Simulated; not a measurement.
Consider the cleavage of the Si–Sn bond: `[F][Sn]([SiH3])([Cl])[Cl]` + `C[SiH](N)S` → `C[SiH](S)N[SiH3]` + `[F][SnH]([Cl])[Cl]`.

Isolated molecules relaxed with PBE0-D4/def2-TZVP; ΔE leaves out vibrations. CCSD(T)/CBS adds triple-zeta CCSD(T) − MP2 to the extrapolated MP2 energy (def2 sets, frozen cores). DFT in def2-TZVPP. Elements past krypton have def2 core potentials. For Sn outer-core shells are correlated without core-valence functions, which leaves a few kJ/mol of doubt a bond. Each species was taken in one conformer, which may not be the lowest.

| level | ΔE (kJ/mol) |
| --- | --- |
| r2SCAN-D4 | -6.8 |
| ωB97X-V | -12.9 |
| B2PLYP | -9.4 |
| PBE | 7.5 |
| r2SCAN | -5.8 |
| MP2/def2-TZVPP | -16.6 |
| SCS-MP2/def2-QZVPP | -17.0 |
| HF/CBS(def2) | -24.2 |

**Question.** What does CCSD(T)/CBS give? (Estimate.)

**Answer.** The calculation gave: -10.9 kJ/mol. The listed levels differ from it by 4.1, -2.0, 1.5, 18.4, 5.1, -5.7, -6.1, -13.3 kJ/mol.

Largest T1 diagnostic among the species: 0.013.

From PBE to PBE0 (25 % exact exchange), in def2-TZVPP and without D4, ΔE moves by −7.2 kJ/mol. In def2-TZVPP, CCSD(T) changes the Hartree–Fock value by +6.4 kJ/mol (the triples alone add +0.5 kJ/mol) and MP2 changes it by +6.3 kJ/mol. The D4 term adds −4.8 kJ/mol with B3LYP and −2.6 kJ/mol with PBE0; it sums over pairs of atoms, weighted by their polarisabilities, and B3LYP, whose exchange is more repulsive, gets the larger term.

B3LYP here is the variant with VWN-RPA as its local correlation; programs differ in this.

CCSD(T)/CBS has its own doubt, a few kJ/mol and more with outer-core shells, so smaller differences from it don't rank the levels.

Wall times of runs on species here (5 to 14 atoms): PBE0-D4/def2-TZVPP single point (4 runs), 2.1 to 3.7 s each on 2 to 4 threads, plus one NVIDIA H100 GPU for one of the runs; PBE0-D4/def2-TZVP vibrational analysis (2 runs), 99 s to 2.1 min each on 2 to 4 threads. They ran on AMD EPYC 7R13 or Arm Neoverse V2 (where recorded). Some hosts and some GPUs were shared, so the times are rough. The program was a development build.
